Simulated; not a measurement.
`C[CH](Cl)[GeH3]` and `CC(Cl)BN` differ in one atom or group.

PBE0-D4/def2-TZVP geometries, multiplicity 1. Each molecule was computed in one conformer, which needn't be the lowest.

Scalar relativity is left out up to krypton.

```csv
property,`C[CH](Cl)[GeH3]`
HOMO–LUMO gap (PBE/def2-TZVPP) / eV,5.93
HOMO energy (ωB97M-V/def2-TZVPP) / eV,-10.04
HOMO energy (PBE0/def2-TZVPP) / eV,-7.83
HOMO energy (PBE/def2-TZVPP) / eV,-6.55
LUMO energy (ωB97M-V/def2-TZVPP) / eV,2.09
size of the dipole moment (PBE/def2-TZVPP) / D,1.71
```

Q: Give the same properties after the change, and the shifts. (Best estimate.)

A: Computed: 
```csv
property,`CC(Cl)BN`,shift
HOMO–LUMO gap (PBE/def2-TZVPP) / eV,5.40,-0.53
HOMO energy (ωB97M-V/def2-TZVPP) / eV,-10.10,-0.06
HOMO energy (PBE0/def2-TZVPP) / eV,-7.81,0.02
HOMO energy (PBE/def2-TZVPP) / eV,-6.44,0.11
LUMO energy (ωB97M-V/def2-TZVPP) / eV,1.88,-0.21
size of the dipole moment (PBE/def2-TZVPP) / D,2.95,1.24
```

Dipoles are sizes alone; their direction can turn.

Positive LUMOs are unbound, so they and the gaps depend on the basis.

Wall-clock times of runs on species here (11 to 12 atoms): PBE0-D4/def2-TZVPP single point (2 runs), 2.9 s each; PBE0-D4/def2-TZVP vibrational analysis, 2.8 min. They ran on 4 threads of Arm Neoverse V1 or Arm Neoverse V2 (where recorded). Some hosts were shared, so the times are rough. The program was a development build.
